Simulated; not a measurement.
Results of a calculation; reference values are marked as such.
Hg I, configuration [Hg] (the NIST ground configuration).

Level of theory: scalar-relativistic Kohn-Sham, PBE, spin-unpolarised, spherical densities, point nucleus (a radial shooting solver on a logarithmic mesh with Libxc functionals).

Energy parts (eV):
| part | energy |
|---|---|
| total | -533961.19 |
| kinetic | 599595.37 |
| electron-nucleus | -1330433.13 |
| Hartree | 206953.28 |
| exchange-correlation | -10076.71 |

Orbitals (lengths in bohr, moments of r in powers of bohr; r(max) is where P^2 peaks):
| orbital | occ. | eigenvalue (eV) | <r> | r(max) |
|---|---|---|---|---|
| 1s | 2 | -83188.20 | 0.01658 | 0.01022 |
| 2s | 2 | -14743.34 | 0.06991 | 0.05913 |
| 2p | 6 | -12711.02 | 0.06328 | 0.04906 |
| 3s | 2 | -3498.632 | 0.1806 | 0.1667 |
| 3p | 6 | -2911.591 | 0.1821 | 0.1664 |
| 3d | 10 | -2294.716 | 0.1650 | 0.1355 |
| 4s | 2 | -769.2557 | 0.3992 | 0.3756 |
| 4p | 6 | -576.8411 | 0.4254 | 0.3958 |
| 4d | 10 | -348.7441 | 0.4489 | 0.4028 |
| 5s | 2 | -118.1825 | 0.9014 | 0.8274 |
| 4f | 14 | -95.8873 | 0.4825 | 0.3666 |
| 5p | 6 | -66.5159 | 1.040 | 0.9281 |
| 5d | 10 | -9.8604 | 1.499 | 1.163 |
| 6s | 2 | -6.8169 | 2.697 | 2.204 |

The highest occupied level is 6s at -6.817 eV. For comparison, the ionisation energy in NIST's Atomic Spectra Database is 10.438 eV (measured). In exact Kohn-Sham theory the highest level is minus the ionisation energy, but local and semilocal functionals leave it too shallow, through self-interaction and a potential that decays too fast; potentials with the right tail come closer. The density falls to 0.001 e/bohr^3 at r = 4.31 bohr.

Timing: the calculation behind this took 0.19 s (wall time) on one thread (processor not recorded).
